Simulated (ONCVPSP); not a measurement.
Mo (Z = 42): ONCV pseudisation with revPBE, scalar-relativistic reference atom.

- Element: molybdenum (Mo)
- Generator: ONCVPSP 4.0.1
- Type: optimised norm-conserving Vanderbilt (ONCV)
- Functional: revPBE
- Relativity: scalar-relativistic
- Frozen core: [Ar] 3d10 4s2
- Valence charge: 12
- Reference configuration: 4p6 4d5 5s1
- Partial waves: 5s: rc 2.30 bohr, ncon 3, nbas 6, qcut 2.9 1/bohr, 2 projectors, debl 2.4 Ha; 4p: rc 1.40 bohr, ncon 4, nbas 7, qcut 6.6 1/bohr, 2 projectors, debl 3.8 Ha; 4d: rc 2.00 bohr, ncon 4, nbas 9, qcut 9.2 1/bohr, 1 projector
- Local potential: polynomial inside 1.00 bohr (lpopt 5, dvloc0 2 Ha)
- Core correction: polynomial model core, fcfact 0.2

All-electron outer shells of the reference configuration (revPBE, scalar-relativistic, ld1.x):

| shell | level (eV) | outermost node (bohr) | outermost maximum (bohr) |
| --- | --- | --- | --- |
| 4s | -64.29 | 0.51 | 0.99 |
| 4p | -38.44 | 0.52 | 1.08 |
| 5s | -4.00 | 1.34 | 2.97 |
| 4d | -3.70 | 0.53 | 1.38 |

(1) Estimate the cutoffs (Ha) at which the residual kinetic energy of the hardest occupied pseudo-wave falls to 1 and 0.1 mHa per electron.

(2) What does a ghost test show?

Answers

(1) 24 Ha and 69 Ha.

(2) Ghosts flagged at negative energy: s at -57.3 eV; GHOST(+) flagged for s at 102.6 eV. A true bound ghost makes a file unfit for plane-wave use.

Its largest configuration-test error is -22 meV (4p6 4d6 5s0). 2 of 4 tests not solved or not reliable.

Timing: the ONCVPSP run behind this took 2.8 s of wall time on one thread (processor not recorded).
